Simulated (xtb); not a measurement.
xtb input (GFN2-xTB):

```bash
xtb mol.xyz --gfn 2 --sp --chrg 1 --uhf 0
```
mol.xyz:
```
1

Al     0.00000000     0.00000000     0.00000000
```

End of the output:

```
         :::::::::::::::::::::::::::::::::::::::::::::::::::::
         ::                     SUMMARY                     ::
         :::::::::::::::::::::::::::::::::::::::::::::::::::::
         :: total energy              -0.490947799378 Eh    ::
         :: gradient norm              0.000000000000 Eh/a0 ::
         :: HOMO-LUMO gap              1.796208439474 eV    ::
         ::.................................................::
         :: SCC energy                -0.490947799378 Eh    ::
         :: -> isotropic ES            0.194722333388 Eh    ::
         :: -> anisotropic ES          0.000000000000 Eh    ::
         :: -> anisotropic XC          0.000000000000 Eh    ::
         :: -> dispersion              0.000000000000 Eh    ::
         :: repulsion energy           0.000000000000 Eh    ::
         :: add. restraining           0.000000000000 Eh    ::
         :: total charge               1.000000000000 e     ::
         :::::::::::::::::::::::::::::::::::::::::::::::::::::
Note: The following floating-point exceptions are signalling: IEEE_DENORMAL
normal termination of xtb

           -------------------------------------------------
          |                Property Printout                |
           -------------------------------------------------

    * Orbital Energies and Occupations

         #    Occupation            Energy/Eh            Energy/eV
      -------------------------------------------------------------
         1        2.0000           -0.6966251             -18.9561 (HOMO)
         2                         -0.6306157             -17.1599 (LUMO)
         3                         -0.6306157             -17.1599
         4                         -0.6306157             -17.1599
         5                         -0.5020736             -13.6621
         6                         -0.5020736             -13.6621
         7                         -0.5020736             -13.6621
         8                         -0.5020736             -13.6621
         9                         -0.5020736             -13.6621
      -------------------------------------------------------------
                  HL-Gap            0.0660094 Eh            1.7962 eV
             Fermi-level           -0.6640720 Eh          -18.0703 eV

     #   Z          covCN         q      C6AA      α(0)
     1  13 Al       0.000     1.000   438.444    54.243

 Mol. C6AA /au·bohr⁶  :        438.444260
 Mol. C8AA /au·bohr⁸  :      42020.919361
 Mol. α(0) /au        :         54.242858

Wiberg/Mayer (AO) data.
largest (>0.10) Wiberg bond orders for each atom

 ---------------------------------------------------------------------------
     #   Z sym  total        # sym  WBO       # sym  WBO       # sym  WBO
 ---------------------------------------------------------------------------
     1  13 Al   0.000
 ---------------------------------------------------------------------------

molecular dipole:
                 x           y           z       tot (Debye)
 q only:        0.000       0.000       0.000
   full:        0.000       0.000       0.000       0.000
molecular quadrupole (traceless):
                xx          xy          yy          xz          yz          zz
 q only:        0.000       0.000       0.000       0.000       0.000       0.000
  q+dip:        0.000       0.000       0.000       0.000       0.000       0.000
   full:        0.000       0.000       0.000       0.000       0.000       0.000

           -------------------------------------------------
          | TOTAL ENERGY               -0.490947799378 Eh   |
          | GRADIENT NORM               0.000000000000 Eh/α |
          | HOMO-LUMO GAP               1.796208439474 eV   |
           -------------------------------------------------

------------------------------------------------------------------------
------------------------------------------------------------------------
 total:
 SCF:
```
